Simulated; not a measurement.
Values are calculated unless marked as measured or tabulated.
All-electron atom: Pu II in [Rn] 5f4 6d1 7s2 (not the ground configuration).

Level of theory: scalar-relativistic Kohn-Sham, r2SCAN, spin-polarised, spherical densities, finite nucleus; open shells are filled with parallel spins first (spin-orbit coupling, left out, can overturn this in heavy ions); meta-GGA in the generalised Kohn-Sham scheme; Fermi nuclear charge, rms radius 5.7436 fm (a radial shooting solver on a logarithmic mesh with Libxc functionals).

Energy parts (hartree):
| part | energy |
|---|---|
| total | -29553.1010 |
| kinetic | 35030.3422 |
| electron-nucleus | -75008.9229 |
| Hartree | 10915.8027 |
| exchange-correlation | -490.3230 |

Orbitals (lengths in bohr, moments of r in powers of bohr):
orbital,occ.,eigenvalue (hartree),<r^4>
1s down,1,-4495.756,1.748e-07
1s up,1,-4495.756,1.748e-07
2s up,1,-849.4336,0.00002367
2s down,1,-849.4328,0.00002367
2p up,3,-700.7389,0.00002202
2p down,3,-700.7381,0.00002202
3s up,1,-216.9885,0.0008320
3s down,1,-216.9649,0.0008319
3p up,3,-175.7831,0.001009
3p down,3,-175.7584,0.001009
3d up,5,-141.0282,0.0007833
3d down,5,-141.0091,0.0007831
4s up,1,-56.74747,0.01660
4s down,1,-56.73569,0.01661
4p up,3,-43.24907,0.02324
4p down,3,-43.24130,0.02324
4d up,5,-29.97650,0.02911
4d down,5,-29.96680,0.02909
4f up,7,-16.08801,0.03252
4f down,7,-16.06774,0.03241
5s up,1,-13.22628,0.2955
5s down,1,-13.15517,0.2924
5p up,3,-9.02828,0.4851
5p down,3,-8.92956,0.4798
5d up,5,-4.64301,0.9643
5d down,5,-4.52042,0.9594
6s up,1,-2.40085,6.643
6s down,1,-2.29261,6.895
6p up,3,-1.34363,15.45
6p down,3,-1.25644,16.35
5f up,4,-0.65200,7.239
5f down,0,-0.52425,8.535
7s up,1,-0.41346,246.0
6d up,1,-0.38610,99.94
7s down,1,-0.38103,305.1
6d down,0,-0.32608,132.3

The highest occupied level is 7s down at -10.368 eV. The configuration is held as typed, so some empty levels lie below it. The spin density at the nucleus is 17.54 e/bohr^3 (1s 0.27, 2s -1.62, 3s -17.52, 4s 23.85, 5s -76.73, 6s 50.79, 7s 38.50). The density falls to 0.001 e/bohr^3 at r = 4.92 bohr. Spin moment in Bohr magnetons: 5.

The run behind this took 0.3 s (wall time) on one thread (processor not recorded).
